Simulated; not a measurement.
The numbers below are computed, except where a source is named.
Neutral curium, 96 electrons, occupied as [Rn] 5f8 7s2 (not the ground configuration).

Level of theory: Dirac Kohn-Sham, PBE, spin-unpolarised, spherical densities, finite nucleus; open shells are shared between the two j in proportion to 2j + 1; Fermi nuclear charge, rms radius 5.8153 fm (a radial shooting solver on a logarithmic mesh with Libxc functionals).

Energy parts (eV):
| part | energy |
|---|---|
| total | -852790.27 |
| kinetic | 1068311.48 |
| electron-nucleus | -2223289.92 |
| Hartree | 316293.39 |
| exchange-correlation | -14105.23 |

Orbitals (lengths in bohr, moments of r in powers of bohr; <r^-3> diverges for s and p1/2; r(90%) holds 90 % of the orbital's charge):
| orbital | occ. | eigenvalue (eV) | r(90%) | <r^-3> |
|---|---|---|---|---|
| 1s1/2 | 2 | -128357.3 | 0.0238 | - |
| 2s1/2 | 2 | -24367.74 | 0.0840 | - |
| 2p1/2 | 2 | -23562.18 | 0.0724 | - |
| 2p3/2 | 4 | -18823.10 | 0.0868 | 41300 |
| 3s1/2 | 2 | -6234.122 | 0.204 | - |
| 3p1/2 | 2 | -5859.915 | 0.196 | - |
| 3p3/2 | 4 | -4755.803 | 0.223 | 10440 |
| 3d3/2 | 4 | -4160.619 | 0.199 | 1866 |
| 3d5/2 | 6 | -3942.126 | 0.206 | 1399 |
| 4s1/2 | 2 | -1626.536 | 0.428 | - |
| 4p1/2 | 2 | -1454.256 | 0.429 | - |
| 4p3/2 | 4 | -1160.246 | 0.482 | 2820 |
| 4d3/2 | 4 | -885.7206 | 0.486 | 477.4 |
| 4d5/2 | 6 | -832.4369 | 0.502 | 347.8 |
| 4f5/2 | 6 | -470.9755 | 0.501 | 88.19 |
| 4f7/2 | 8 | -456.5900 | 0.509 | 82.06 |
| 5s1/2 | 2 | -366.5747 | 0.867 | - |
| 5p1/2 | 2 | -297.2798 | 0.904 | - |
| 5p3/2 | 4 | -224.1758 | 1.02 | 697.6 |
| 5d3/2 | 4 | -122.3024 | 1.15 | 99.55 |
| 5d5/2 | 6 | -111.4112 | 1.19 | 71.28 |
| 5f5/2 | 3.42857 | -3.7238 | 2.09 | 8.486 |
| 5f7/2 | 4.57143 | -2.4239 | 2.22 | 7.544 |
| 6s1/2 | 2 | -52.2026 | 1.94 | - |
| 6p1/2 | 2 | -32.0241 | 2.20 | - |
| 6p3/2 | 4 | -20.7078 | 2.62 | 100.3 |
| 7s1/2 | 2 | -3.9163 | 5.98 | - |

The highest occupied level is 5f7/2 at -2.424 eV. The electron density at the nucleus is 8.671e+06 e/bohr^3. The density falls to 0.001 e/bohr^3 at r = 5.16 bohr.

The run behind this took 0.28 s of wall time on one thread (processor not recorded).
